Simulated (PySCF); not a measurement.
Input for PySCF, for singlet methylsilylene (CH3–Si–H) with its Si–H bond stretched to 2.4 times its relaxed length. The SCF reference is closed-shell RHF:
```python
from pyscf import gto, scf, mcscf, mp
import numpy

mol = gto.Mole()
mol.atom = '''
    Si   -0.43645331   -0.36977585    0.50433177
    H    -2.89575911   -1.23448119   -1.97116589
    C     0.75878142    0.58965571   -0.64468426
    H     1.62615502    0.97194639   -0.10888921
    H     0.26247842    1.44353751   -1.10748186
    H     1.13018851   -0.04648645   -1.44904261
'''
mol.basis = 'sto-3g'
mol.verbose = 4
mol.build()

mf = scf.RHF(mol)
mf.kernel()
mc = mcscf.CASSCF(mf, 5, 4)
mc.fix_spin_(ss=0.0)
noons, natorbs = mcscf.addons.make_natural_orbitals(mp.MP2(mf).run())
mc.kernel(natorbs)
occ = numpy.linalg.eigvalsh(mc.fcisolver.make_rdm1(mc.ci, mc.ncas, mc.nelecas))[::-1]
ss = mc.fcisolver.spin_square(mc.ci, mc.ncas, mc.nelecas)[0]
print('natural occupations', occ.round(4), ' <S^2>', round(ss, 4))
```

### Question
Predict the SCF-reference HOMO-LUMO gap from CASSCF(4,5)/STO-3G run with PySCF.

### Answer
4.92 eV

### Question
Give the number of basis functions at the level CASSCF(4,5)/STO-3G.

### Answer
18

### Question
What SCF-reference HOMO energy does CASSCF(4,5)/STO-3G give?

### Answer
-1.53 eV

### Question
Give the natural occupations of the active orbitals at the level CASSCF(4,5)/STO-3G.

### Answer
1.97, 1.12, 0.88, 0.03, 0.00
